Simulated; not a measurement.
Values are calculated unless marked as measured or tabulated.
Hs15+, 93 electrons, occupied as [Rn] 5f7.

Code: a radial shooting solver on a logarithmic mesh with Libxc functionals. Model: scalar-relativistic Kohn-Sham, exchange-only LDA, spin-polarised, spherical densities, point nucleus; open shells are filled with parallel spins first (spin-orbit coupling, left out, can overturn this in heavy ions).

Energy parts (eV):
| part | energy |
|---|---|
| total | -1156995.77 |
| kinetic | 1506065.95 |
| electron-nucleus | -3033589.42 |
| Hartree | 386671.30 |
| exchange | -16143.60 |

Orbitals (lengths in bohr, moments of r in powers of bohr; <r^-3> diverges for s and p1/2; r(90%) holds 90 % of the orbital's charge):
1s down: occ. 1; eigenvalue (eV) -175346.7; <r> 0.01045; <r^2> 0.0001582; r(90%) 0.0198
1s up: occ. 1; eigenvalue (eV) -175346.7; <r> 0.01045; <r^2> 0.0001582; r(90%) 0.0198
2s up: occ. 1; eigenvalue (eV) -35323.27; <r> 0.04390; <r^2> 0.002315; r(90%) 0.0693
2s down: occ. 1; eigenvalue (eV) -35323.14; <r> 0.04389; <r^2> 0.002315; r(90%) 0.0693
2p up: occ. 3; eigenvalue (eV) -27136.24; <r> 0.04360; <r^2> 0.002342; r(90%) 0.0717; <r^-3> 97600
2p down: occ. 3; eigenvalue (eV) -27136.09; <r> 0.04360; <r^2> 0.002342; r(90%) 0.0717; <r^-3> 97600
3s up: occ. 1; eigenvalue (eV) -9598.146; <r> 0.1143; <r^2> 0.01502; r(90%) 0.169
3s down: occ. 1; eigenvalue (eV) -9596.163; <r> 0.1143; <r^2> 0.01501; r(90%) 0.169
3p up: occ. 3; eigenvalue (eV) -7405.800; <r> 0.1232; <r^2> 0.01765; r(90%) 0.185; <r^-3> 25290
3p down: occ. 3; eigenvalue (eV) -7403.640; <r> 0.1232; <r^2> 0.01765; r(90%) 0.185; <r^-3> 25290
3d up: occ. 5; eigenvalue (eV) -6001.113; <r> 0.1133; <r^2> 0.01498; r(90%) 0.175; <r^-3> 2335
3d down: occ. 5; eigenvalue (eV) -5999.311; <r> 0.1133; <r^2> 0.01498; r(90%) 0.175; <r^-3> 2336
4s up: occ. 1; eigenvalue (eV) -2906.359; <r> 0.2441; <r^2> 0.06727; r(90%) 0.349
4s down: occ. 1; eigenvalue (eV) -2904.868; <r> 0.2441; <r^2> 0.06727; r(90%) 0.349
4p up: occ. 3; eigenvalue (eV) -2196.433; <r> 0.2719; <r^2> 0.08394; r(90%) 0.392; <r^-3> 7235
4p down: occ. 3; eigenvalue (eV) -2195.033; <r> 0.2719; <r^2> 0.08389; r(90%) 0.392; <r^-3> 7235
4d up: occ. 5; eigenvalue (eV) -1661.549; <r> 0.2806; <r^2> 0.09039; r(90%) 0.413; <r^-3> 627.3
4d down: occ. 5; eigenvalue (eV) -1659.986; <r> 0.2804; <r^2> 0.09029; r(90%) 0.413; <r^-3> 627.5
4f up: occ. 7; eigenvalue (eV) -1150.677; <r> 0.2672; <r^2> 0.08241; r(90%) 0.407; <r^-3> 147.2
4f down: occ. 7; eigenvalue (eV) -1148.560; <r> 0.2671; <r^2> 0.08229; r(90%) 0.407; <r^-3> 147.2
5s up: occ. 1; eigenvalue (eV) -954.1477; <r> 0.4825; <r^2> 0.2601; r(90%) 0.677
5s down: occ. 1; eigenvalue (eV) -948.3610; <r> 0.4815; <r^2> 0.2591; r(90%) 0.676
5p up: occ. 3; eigenvalue (eV) -716.8192; <r> 0.5518; <r^2> 0.3411; r(90%) 0.779; <r^-3> 2076
5p down: occ. 3; eigenvalue (eV) -709.9434; <r> 0.5510; <r^2> 0.3402; r(90%) 0.778; <r^-3> 2088
5d up: occ. 5; eigenvalue (eV) -520.6267; <r> 0.6160; <r^2> 0.4281; r(90%) 0.882; <r^-3> 162.2
5d down: occ. 5; eigenvalue (eV) -513.4132; <r> 0.6159; <r^2> 0.4283; r(90%) 0.883; <r^-3> 162.7
6s up: occ. 1; eigenvalue (eV) -377.0238; <r> 0.9263; <r^2> 0.9509; r(90%) 1.29
6s down: occ. 1; eigenvalue (eV) -371.9687; <r> 0.9322; <r^2> 0.9629; r(90%) 1.29
5f up: occ. 7; eigenvalue (eV) -335.3289; <r> 0.7070; <r^2> 0.5719; r(90%) 1.04; <r^-3> 29.81
5f down: occ. 0; eigenvalue (eV) -328.3484; <r> 0.7101; <r^2> 0.5779; r(90%) 1.05; <r^-3> 29.66
6p up: occ. 3; eigenvalue (eV) -299.5906; <r> 1.077; <r^2> 1.285; r(90%) 1.50; <r^-3> 585.0
6p down: occ. 3; eigenvalue (eV) -296.0183; <r> 1.085; <r^2> 1.305; r(90%) 1.51; <r^-3> 569.0

The highest occupied level is 6p down at -296.02 eV. The configuration is held as typed, so some empty levels lie below it. For comparison, the ionisation energy in NIST's Atomic Spectra Database is 351 eV (theoretical). In exact Kohn-Sham theory the highest level is minus the ionisation energy, but local and semilocal functionals leave it too shallow, through self-interaction and a potential that decays too fast; potentials with the right tail come closer. Spin moment in Bohr magnetons: 7. The density falls to 0.001 e/bohr^3 at r = 2.23 bohr. Summed over all electrons, <r^2> = 23.53 bohr^2, which gives a Langevin (diamagnetic) susceptibility term of -18.6 x 10^-6 cm^3/mol.

The calculation behind this took 0.37 s of wall time on one thread (processor not recorded).
